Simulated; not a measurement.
Species: Mt I. Configuration: [Rn] 5f14 6d7 7s2 (a chosen configuration; the ground configuration is not known). Calculated with a radial shooting solver on a logarithmic mesh with Libxc functionals: scalar-relativistic Kohn-Sham, BLYP, spin-polarised, spherical densities, finite nucleus; open shells are filled with parallel spins first (spin-orbit coupling, left out, can overturn this in heavy ions); Fermi nuclear charge, rms radius 6.02 fm (estimated from 0.836 A^(1/3) + 0.57 fm).

Radial electron density D(r) = 4 pi r^2 rho(r):

```
   r/bohr * D(r) (the largest magnitude, 225, reaches the edge; | marks zero)
 0.002216 |                           *
 0.003027 |                                  *
 0.004135 |                                       *
 0.005695 |                                         *
  0.00778 |                                       *
  0.01063 |                                   *
  0.01452 |                                   *
  0.01984 |                                          *
  0.02732 |                                                    *
  0.03732 |                                                     *
  0.05099 |                                            *
  0.06965 |                                              *
  0.09592 |                                                      *
    0.131 |                                          *
    0.179 |                                     *
   0.2446 |                                        *
   0.3341 |                      *
   0.4601 |                *
   0.6286 |              *
   0.8588 |        *
    1.173 |    *
    1.603 | *
    2.207 |*
    3.016 *
     4.12 *
    5.628 *
    7.689 *
```

D(r) has 5 maxima, at r = 0.00569, 0.0326, 0.0944, 0.222, 0.515 bohr, and minima at 0.0129, 0.0579, 0.161, 0.428 bohr, inside which lie 1.78, 10.60, 30.31, 62.85 electrons.

The calculation behind this took 0.31 s of wall time on one thread (processor not recorded).
